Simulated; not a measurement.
# Molecular dynamics of BBrF₂H₂

Input file:

```yaml
crystal:
  periodic: [false, false, false]
  atoms:
    - { symbol: B, position_ang: [0.012718, 0.144484, 0.024936] }
    - { symbol: F, position_ang: [0.048434, -0.062852, 1.524395] }
    - { symbol: F, position_ang: [1.152132, -0.185086, -0.502338] }
    - { symbol: H, position_ang: [-1.045402, -0.066048, -0.45459] }
    - { symbol: Br, position_ang: [0.037881, 2.419078, 0.601776] }
    - { symbol: H, position_ang: [0.062041, 1.033025, 1.663122] }
basis:
  gaussian: { orbitals: def2-SVP }
hamiltonian:
  xc: hf
md:
  timestep: 0.5
  n_steps: 200
  ensemble: nve
  temperature: 100.0
  initial_velocities: maxwell_boltzmann
  seed: 7715
```

Command:

```bash
$ dft run input.yaml --threads 1 --pin off --max-ram 2048MiB --backend cpu --events-out ev --progress --plain --runs-dir out
```

It starts at the highest image of a converged band, a first-order saddle point between two minima.

Output, in part (one step line in 3, the closing report, with atoms numbered from 0):

```
md step     0: t =     0.00 fs  T =   100.0 K  F+E_penalty+E_count = -76101.98811119 eV  E_kin = 0.051704 eV  conserved = -76101.93640719 eV  (35 SCF iters)
md step     3: t =     1.50 fs  T =    96.4 K  F+E_penalty+E_count = -76101.98621707 eV  E_kin = 0.049827 eV  conserved = -76101.93638986 eV  (36 SCF iters)
md step     6: t =     3.00 fs  T =    89.8 K  F+E_penalty+E_count = -76101.98277130 eV  E_kin = 0.046420 eV  conserved = -76101.93635130 eV  (36 SCF iters)
md step     9: t =     4.50 fs  T =    90.4 K  F+E_penalty+E_count = -76101.98305459 eV  E_kin = 0.046738 eV  conserved = -76101.93631703 eV  (34 SCF iters)
md step    12: t =     6.00 fs  T =   107.2 K  F+E_penalty+E_count = -76101.99174259 eV  E_kin = 0.055404 eV  conserved = -76101.93633863 eV  (34 SCF iters)
md step    15: t =     7.50 fs  T =   135.5 K  F+E_penalty+E_count = -76102.00650681 eV  E_kin = 0.070050 eV  conserved = -76101.93645664 eV  (34 SCF iters)
md step    18: t =     9.00 fs  T =   154.8 K  F+E_penalty+E_count = -76102.01649075 eV  E_kin = 0.080026 eV  conserved = -76101.93646502 eV  (35 SCF iters)
md step    21: t =    10.50 fs  T =   177.5 K  F+E_penalty+E_count = -76102.02799356 eV  E_kin = 0.091758 eV  conserved = -76101.93623590 eV  (34 SCF iters)
md step    24: t =    12.00 fs  T =   247.7 K  F+E_penalty+E_count = -76102.06456698 eV  E_kin = 0.128063 eV  conserved = -76101.93650378 eV  (34 SCF iters)
md step    27: t =    13.50 fs  T =   310.4 K  F+E_penalty+E_count = -76102.09716001 eV  E_kin = 0.160499 eV  conserved = -76101.93666143 eV  (35 SCF iters)
md step    30: t =    15.00 fs  T =   334.4 K  F+E_penalty+E_count = -76102.10917016 eV  E_kin = 0.172874 eV  conserved = -76101.93629662 eV  (35 SCF iters)
md step    33: t =    16.50 fs  T =   398.6 K  F+E_penalty+E_count = -76102.14235218 eV  E_kin = 0.206072 eV  conserved = -76101.93628067 eV  (34 SCF iters)
md step    36: t =    18.00 fs  T =   501.7 K  F+E_penalty+E_count = -76102.19622035 eV  E_kin = 0.259411 eV  conserved = -76101.93680947 eV  (34 SCF iters)
md step    39: t =    19.50 fs  T =   553.4 K  F+E_penalty+E_count = -76102.22240839 eV  E_kin = 0.286141 eV  conserved = -76101.93626731 eV  (34 SCF iters)
md step    42: t =    21.00 fs  T =   659.8 K  F+E_penalty+E_count = -76102.27756153 eV  E_kin = 0.341149 eV  conserved = -76101.93641275 eV  (34 SCF iters)
md step    45: t =    22.50 fs  T =   795.1 K  F+E_penalty+E_count = -76102.34791153 eV  E_kin = 0.411082 eV  conserved = -76101.93682990 eV  (34 SCF iters)
md step    48: t =    24.00 fs  T =   881.9 K  F+E_penalty+E_count = -76102.39213037 eV  E_kin = 0.455995 eV  conserved = -76101.93613545 eV  (34 SCF iters)
md step    51: t =    25.50 fs  T =  1046.2 K  F+E_penalty+E_count = -76102.47755698 eV  E_kin = 0.540925 eV  conserved = -76101.93663216 eV  (34 SCF iters)
md step    54: t =    27.00 fs  T =  1189.1 K  F+E_penalty+E_count = -76102.55171838 eV  E_kin = 0.614798 eV  conserved = -76101.93692025 eV  (34 SCF iters)
md step    57: t =    28.50 fs  T =  1280.8 K  F+E_penalty+E_count = -76102.59837936 eV  E_kin = 0.662223 eV  conserved = -76101.93615619 eV  (34 SCF iters)
md step    60: t =    30.00 fs  T =  1427.1 K  F+E_penalty+E_count = -76102.67511531 eV  E_kin = 0.737876 eV  conserved = -76101.93723894 eV  (34 SCF iters)
md step    63: t =    31.50 fs  T =  1457.5 K  F+E_penalty+E_count = -76102.69002482 eV  E_kin = 0.753571 eV  conserved = -76101.93645392 eV  (34 SCF iters)
md step    66: t =    33.00 fs  T =  1494.7 K  F+E_penalty+E_count = -76102.70943321 eV  E_kin = 0.772816 eV  conserved = -76101.93661751 eV  (34 SCF iters)
md step    69: t =    34.50 fs  T =  1508.7 K  F+E_penalty+E_count = -76102.71731624 eV  E_kin = 0.780082 eV  conserved = -76101.93723428 eV  (34 SCF iters)
md step    72: t =    36.00 fs  T =  1421.6 K  F+E_penalty+E_count = -76102.67112360 eV  E_kin = 0.735049 eV  conserved = -76101.93607456 eV  (35 SCF iters)
md step    75: t =    37.50 fs  T =  1409.2 K  F+E_penalty+E_count = -76102.66577967 eV  E_kin = 0.728618 eV  conserved = -76101.93716124 eV  (34 SCF iters)
md step    78: t =    39.00 fs  T =  1324.2 K  F+E_penalty+E_count = -76102.62094935 eV  E_kin = 0.684642 eV  conserved = -76101.93630735 eV  (34 SCF iters)
md step    81: t =    40.50 fs  T =  1301.3 K  F+E_penalty+E_count = -76102.60910379 eV  E_kin = 0.672822 eV  conserved = -76101.93628222 eV  (34 SCF iters)
md step    84: t =    42.00 fs  T =  1348.9 K  F+E_penalty+E_count = -76102.63445278 eV  E_kin = 0.697414 eV  conserved = -76101.93703915 eV  (34 SCF iters)
md step    87: t =    43.50 fs  T =  1361.1 K  F+E_penalty+E_count = -76102.63962016 eV  E_kin = 0.703734 eV  conserved = -76101.93588589 eV  (34 SCF iters)
md step    90: t =    45.00 fs  T =  1498.1 K  F+E_penalty+E_count = -76102.71172393 eV  E_kin = 0.774596 eV  conserved = -76101.93712766 eV  (34 SCF iters)
md step    93: t =    46.50 fs  T =  1577.3 K  F+E_penalty+E_count = -76102.75187985 eV  E_kin = 0.815506 eV  conserved = -76101.93637410 eV  (34 SCF iters)
md step    96: t =    48.00 fs  T =  1699.8 K  F+E_penalty+E_count = -76102.81531812 eV  E_kin = 0.878878 eV  conserved = -76101.93644055 eV  (35 SCF iters)
md step    99: t =    49.50 fs  T =  1848.3 K  F+E_penalty+E_count = -76102.89289226 eV  E_kin = 0.955631 eV  conserved = -76101.93726161 eV  (34 SCF iters)
md step   102: t =    51.00 fs  T =  1900.4 K  F+E_penalty+E_count = -76102.91871456 eV  E_kin = 0.982586 eV  conserved = -76101.93612892 eV  (34 SCF iters)
md step   105: t =    52.50 fs  T =  2007.0 K  F+E_penalty+E_count = -76102.97512768 eV  E_kin = 1.037708 eV  conserved = -76101.93741933 eV  (34 SCF iters)
md step   108: t =    54.00 fs  T =  1976.9 K  F+E_penalty+E_count = -76102.95875138 eV  E_kin = 1.022155 eV  conserved = -76101.93659645 eV  (34 SCF iters)
md step   111: t =    55.50 fs  T =  1925.0 K  F+E_penalty+E_count = -76102.93196815 eV  E_kin = 0.995302 eV  conserved = -76101.93666575 eV  (34 SCF iters)
md step   114: t =    57.00 fs  T =  1841.6 K  F+E_penalty+E_count = -76102.88953099 eV  E_kin = 0.952203 eV  conserved = -76101.93732819 eV  (34 SCF iters)
md step   117: t =    58.50 fs  T =  1653.8 K  F+E_penalty+E_count = -76102.79114156 eV  E_kin = 0.855097 eV  conserved = -76101.93604466 eV  (35 SCF iters)
md step   120: t =    60.00 fs  T =  1555.0 K  F+E_penalty+E_count = -76102.74120602 eV  E_kin = 0.804015 eV  conserved = -76101.93719131 eV  (35 SCF iters)
md step   123: t =    61.50 fs  T =  1392.9 K  F+E_penalty+E_count = -76102.65636380 eV  E_kin = 0.720163 eV  conserved = -76101.93620100 eV  (35 SCF iters)
md step   126: t =    63.00 fs  T =  1319.4 K  F+E_penalty+E_count = -76102.61857942 eV  E_kin = 0.682193 eV  conserved = -76101.93638665 eV  (35 SCF iters)
md step   129: t =    64.50 fs  T =  1304.0 K  F+E_penalty+E_count = -76102.61118968 eV  E_kin = 0.674200 eV  conserved = -76101.93698978 eV  (35 SCF iters)
md step   132: t =    66.00 fs  T =  1263.9 K  F+E_penalty+E_count = -76102.58944720 eV  E_kin = 0.653510 eV  conserved = -76101.93593701 eV  (34 SCF iters)
md step   135: t =    67.50 fs  T =  1338.6 K  F+E_penalty+E_count = -76102.62931209 eV  E_kin = 0.692085 eV  conserved = -76101.93722740 eV  (35 SCF iters)
md step   138: t =    69.00 fs  T =  1333.9 K  F+E_penalty+E_count = -76102.62590932 eV  E_kin = 0.689661 eV  conserved = -76101.93624831 eV  (35 SCF iters)
md step   141: t =    70.50 fs  T =  1395.1 K  F+E_penalty+E_count = -76102.65784648 eV  E_kin = 0.721307 eV  conserved = -76101.93653901 eV  (35 SCF iters)
md step   144: t =    72.00 fs  T =  1474.8 K  F+E_penalty+E_count = -76102.69948770 eV  E_kin = 0.762516 eV  conserved = -76101.93697205 eV  (34 SCF iters)
md step   147: t =    73.50 fs  T =  1529.2 K  F+E_penalty+E_count = -76102.72668446 eV  E_kin = 0.790673 eV  conserved = -76101.93601120 eV  (35 SCF iters)
md step   150: t =    75.00 fs  T =  1684.7 K  F+E_penalty+E_count = -76102.80840125 eV  E_kin = 0.871066 eV  conserved = -76101.93733508 eV  (33 SCF iters)
md step   153: t =    76.50 fs  T =  1730.6 K  F+E_penalty+E_count = -76102.83120239 eV  E_kin = 0.894769 eV  conserved = -76101.93643381 eV  (34 SCF iters)
md step   156: t =    78.00 fs  T =  1788.9 K  F+E_penalty+E_count = -76102.86191290 eV  E_kin = 0.924950 eV  conserved = -76101.93696253 eV  (34 SCF iters)
md step   159: t =    79.50 fs  T =  1764.5 K  F+E_penalty+E_count = -76102.84953064 eV  E_kin = 0.912303 eV  conserved = -76101.93722741 eV  (33 SCF iters)
md step   162: t =    81.00 fs  T =  1644.6 K  F+E_penalty+E_count = -76102.78655542 eV  E_kin = 0.850311 eV  conserved = -76101.93624487 eV  (34 SCF iters)
md step   165: t =    82.50 fs  T =  1580.9 K  F+E_penalty+E_count = -76102.75458913 eV  E_kin = 0.817379 eV  conserved = -76101.93721019 eV  (34 SCF iters)
md step   168: t =    84.00 fs  T =  1444.9 K  F+E_penalty+E_count = -76102.68311806 eV  E_kin = 0.747070 eV  conserved = -76101.93604813 eV  (25 SCF iters)
md step   171: t =    85.50 fs  T =  1429.3 K  F+E_penalty+E_count = -76102.67565947 eV  E_kin = 0.739020 eV  conserved = -76101.93663939 eV  (34 SCF iters)
md step   174: t =    87.00 fs  T =  1433.8 K  F+E_penalty+E_count = -76102.67817006 eV  E_kin = 0.741338 eV  conserved = -76101.93683216 eV  (34 SCF iters)
md step   177: t =    88.50 fs  T =  1442.7 K  F+E_penalty+E_count = -76102.68219943 eV  E_kin = 0.745943 eV  conserved = -76101.93625687 eV  (33 SCF iters)
md step   180: t =    90.00 fs  T =  1522.4 K  F+E_penalty+E_count = -76102.72442041 eV  E_kin = 0.787125 eV  conserved = -76101.93729565 eV  (33 SCF iters)
md step   183: t =    91.50 fs  T =  1505.6 K  F+E_penalty+E_count = -76102.71464695 eV  E_kin = 0.778438 eV  conserved = -76101.93620914 eV  (34 SCF iters)
md step   186: t =    93.00 fs  T =  1568.4 K  F+E_penalty+E_count = -76102.74774660 eV  E_kin = 0.810905 eV  conserved = -76101.93684206 eV  (34 SCF iters)
md step   189: t =    94.50 fs  T =  1609.4 K  F+E_penalty+E_count = -76102.76881859 eV  E_kin = 0.832121 eV  conserved = -76101.93669809 eV  (34 SCF iters)
md step   192: t =    96.00 fs  T =  1674.9 K  F+E_penalty+E_count = -76102.80230700 eV  E_kin = 0.866001 eV  conserved = -76101.93630597 eV  (26 SCF iters)
md step   195: t =    97.50 fs  T =  1806.1 K  F+E_penalty+E_count = -76102.87117787 eV  E_kin = 0.933827 eV  conserved = -76101.93735072 eV  (36 SCF iters)
md step   198: t =    99.00 fs  T =  1813.2 K  F+E_penalty+E_count = -76102.87399568 eV  E_kin = 0.937514 eV  conserved = -76101.93648202 eV  (34 SCF iters)
md step   200: t =   100.00 fs  T =  1822.3 K  F+E_penalty+E_count = -76102.87908291 eV  E_kin = 0.942211 eV  conserved = -76101.93687198 eV  (35 SCF iters)
Total energy: -76102.87908291 eV, -2796.7292219129 hartree
Atom 0 at     0.074597     0.875478    -0.639839 Å, force    -0.946774     0.501801    -0.101912 eV/Å
Atom 1 at    -0.032035    -1.130952     2.710664 Å, force     0.085589     0.925469     1.094784 eV/Å
Atom 2 at     1.110605     0.120920    -0.692656 Å, force     0.742971    -0.131946     0.251494 eV/Å
Atom 3 at    -0.879844     0.564158    -1.303038 Å, force     0.116292     0.305806     0.319390 eV/Å
Atom 4 at     0.056782     2.513559     0.443253 Å, force     0.095204    -0.715299    -0.403931 eV/Å
Atom 5 at     0.033912    -0.562340     3.435512 Å, force    -0.093282    -0.885831    -1.159825 eV/Å
Dipole moment:    -0.098159     0.122598     0.205882 e Å
```

All steps were run. The conserved energy stayed within 0.19 meV per atom of its start (net change -0.078 meV per atom), so the integration is sound. The kinetic energy rose, since the run started high on the potential surface and went downhill. It ends in pieces (BBrFH + FH), so much of that is their flight and rotation, not heat. A run of 0.1 ps of so small a system gives no equilibrium averages. The orbitals stay closed-shell, which can raise the energy where a bond breaks towards radicals; this wasn't checked here.

Between its relaxed ends the band would form B1–Br5, F2–H6 and break B1–F2, Br5–H6. These pairs go: B1–Br5 2.35 → 1.96 Å, F2–H6 1.10 → 0.92 Å, B1–F2 1.51 → 3.91 Å, Br5–H6 1.75 → 4.29 Å. In the last frame they stand as after the step (other bonds may differ from the relaxed reactants and products). It ends as BBrFH + FH. Pairs count as bonded within 1.25 times the sum of covalent radii (0.12 Å more for H–H).

Last frame:

```xyz
6
Properties=species:S:1:pos:R:3
B 0.075 0.875 -0.640
F -0.032 -1.131 2.711
F 1.111 0.121 -0.693
H -0.880 0.564 -1.303
Br 0.057 2.514 0.443
H 0.034 -0.562 3.436
```

Run time: 4.7 min on 1 thread of Arm Neoverse V1, on a shared host, peak memory 0.15 GiB.
